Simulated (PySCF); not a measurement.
2,6-lutidine, C7H9N, SMILES Cc1cccc(C)n1 (GFN2-xTB optimised geometry):

```
17

C     -0.284     0.780     0.000
C     -0.805     0.067    -1.210
C     -0.479    -1.263    -1.460
C     -0.992    -1.868    -2.595
C     -1.807    -1.133    -3.436
C     -2.081     0.192    -3.109
C     -2.956     1.043    -3.977
N     -1.586     0.765    -2.021
H      0.805     0.780     0.000
H     -0.622     0.281     0.907
H     -0.643     1.805     0.000
H      0.161    -1.805    -0.780
H     -0.759    -2.900    -2.819
H     -2.226    -1.571    -4.330
H     -3.033     2.038    -3.551
H     -2.541     1.112    -4.981
H     -3.951     0.607    -4.053
```

Calculation: B3LYP/def2-SVP in PySCF.

Question: What are the frontier orbital energies and the dipole moment?

Answer: HOMO-2 -7.79 eV, HOMO-1 -6.74 eV, HOMO -6.72 eV, LUMO -0.45 eV, LUMO+1 -0.34 eV; dipole moment 1.52 D.

On the same geometry PBE/def2-SVP run with PySCF 2.14.0 gives HOMO-2 -6.95 eV, HOMO-1 -5.98 eV, HOMO -5.42 eV, LUMO -1.23 eV, LUMO+1 -1.11 eV; dipole moment 1.44 D.

Meta-Löwdin charges at B3LYP/def2-SVP: C1 -0.30, C2 0.15, C3 -0.15, C4 -0.07, C5 -0.15, C6 0.15, C7 -0.30, N8 -0.28, H9 0.10, H10 0.10, H11 0.11, H12 0.10, H13 0.11, H14 0.10, H15 0.11, H16 0.10, H17 0.10.
